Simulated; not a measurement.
The numbers below are computed, except where a source is named.
Species: Ra LXV. Configuration: [Ar] 3d5 4s1 (not the ground configuration). Code: a radial shooting solver on a logarithmic mesh with Libxc functionals. Model: scalar-relativistic Kohn-Sham, r2SCAN, spin-polarised, spherical densities, finite nucleus; open shells are filled with parallel spins first (spin-orbit coupling, left out, can overturn this in heavy ions); meta-GGA in the generalised Kohn-Sham scheme; Fermi nuclear charge, rms radius 5.7211 fm.

Normalised radial functions P(r) = r R(r), r in bohr:

```
   r/bohr * 3d up, o 3d down (the largest magnitude, 2.79, reaches the edge; | marks zero, & curves that meet)
 0.001452 &
 0.001845 &
 0.002327 &
 0.002935 &
 0.003701 &
 0.004705 &
 0.005934 &
 0.007483 &
 0.009513 |&
    0.012 |&
  0.01513 | &
  0.01923 |   &
  0.02426 |      &
  0.03059 |          &
  0.03858 |                &
  0.04904 |                         &
  0.06185 |                                   &
  0.07799 |                                             &
  0.09915 |                                                     &
    0.125 |                                                      &
   0.1577 |                                               &
   0.2005 |                                 &
   0.2528 |                  &
   0.3188 |       &
   0.4021 | &
   0.5111 &
   0.6446 &
   0.8129 &
```

3d up: eigenvalue -7312.2 eV, 0 radial nodes, <r> = 0.137 bohr, 90 % of the charge inside 0.210 bohr. 3d down (empty): eigenvalue -7250.6 eV, 0 radial nodes, <r> = 0.138 bohr, 90 % of the charge inside 0.210 bohr.

Cost: the run behind this took 0.16 s on one thread (processor not recorded).
